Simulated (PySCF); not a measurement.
## $^{15}$N chemical shifts

Method: structure optimised with GFN2-xTB, shieldings: GIAO PBE0/pcSseg-1, in PySCF (no relativistic terms, one averaged value for each set of equivalent atoms, one computed conformer, no solvent model).

Shieldings were converted by a linear fit to measured shifts: $^{15}$N: δ = -148.07 − 0.921σ (rms 6.3 ppm, 71 shifts vs CH3NO2, solution or neat liquid). Occasional misses reach two or three times the rms, and more in compound classes unlike the fitted ones.

**Question.** Give the $^{15}$N shifts of `C=Cc1c(C)nnn1C`, `c1cn(C2CCC2)nn1`, `CCCc1ncncn1`, `N#Cc1cnncc1Cl`, `CCc1cnsn1`, `Cc1n[nH]nc1C1CC1`.

**Answer.** 
```
                                                    compound                             environment  δ (ppm)
   [CH2:1]=[CH:2][c:3]1[c:4]([CH3:5])[n:6][n:7][n:8]1[CH3:9]  N7: pyridine-type nitrogen of an azole    -26.7
   [CH2:1]=[CH:2][c:3]1[c:4]([CH3:5])[n:6][n:7][n:8]1[CH3:9]  N6: pyridine-type nitrogen of an azole    -40.2
   [CH2:1]=[CH:2][c:3]1[c:4]([CH3:5])[n:6][n:7][n:8]1[CH3:9]          N8: pyrrole-type ring nitrogen   -158.1
[cH:1]1[cH:2][n:3]([CH:4]2[CH2:5][CH2:6][CH2:7]2)[n:8][n:9]1  N8: pyridine-type nitrogen of an azole    -30.8
[cH:1]1[cH:2][n:3]([CH:4]2[CH2:5][CH2:6][CH2:7]2)[n:8][n:9]1  N9: pyridine-type nitrogen of an azole    -32.7
[cH:1]1[cH:2][n:3]([CH:4]2[CH2:5][CH2:6][CH2:7]2)[n:8][n:9]1          N3: pyrrole-type ring nitrogen   -133.6
     [CH3:1][CH2:2][CH2:3][c:4]1[n:5][cH:6][n:7][cH:8][n:9]1  N5/9: pyridine-type ring nitrogen (×2)   -104.7
     [CH3:1][CH2:2][CH2:3][c:4]1[n:5][cH:6][n:7][cH:8][n:9]1         N7: pyridine-type ring nitrogen   -109.0
         [N:1]#[C:2][c:3]1[cH:4][n:5][n:6][cH:7][c:8]1[Cl:9]         N6: pyridine-type ring nitrogen     49.6
         [N:1]#[C:2][c:3]1[cH:4][n:5][n:6][cH:7][c:8]1[Cl:9]         N5: pyridine-type ring nitrogen     26.5
         [N:1]#[C:2][c:3]1[cH:4][n:5][n:6][cH:7][c:8]1[Cl:9]                    N1: nitrile nitrogen    -77.3
                  [CH3:1][CH2:2][c:3]1[cH:4][n:5][s:6][n:7]1  N5: pyridine-type nitrogen of an azole    -18.3
                  [CH3:1][CH2:2][c:3]1[cH:4][n:5][s:6][n:7]1  N7: pyridine-type nitrogen of an azole    -37.9
   [CH3:1][c:2]1[n:3][nH:4][n:5][c:6]1[CH:7]1[CH2:8][CH2:9]1  N3: pyridine-type nitrogen of an azole    -64.0
   [CH3:1][c:2]1[n:3][nH:4][n:5][c:6]1[CH:7]1[CH2:8][CH2:9]1  N5: pyridine-type nitrogen of an azole    -74.1
   [CH3:1][c:2]1[n:3][nH:4][n:5][c:6]1[CH:7]1[CH2:8][CH2:9]1          N4: pyrrole-type ring nitrogen   -162.3
```

Time and hardware: 6 timed runs behind this (PBE0/pcSseg-1 NMR shielding; inputs of 11 to 18 atoms) took 17 to 87 s of wall time each (median 28 s), on one thread of Arm Neoverse V1 (where recorded). Some hosts were shared, so the times are rough.
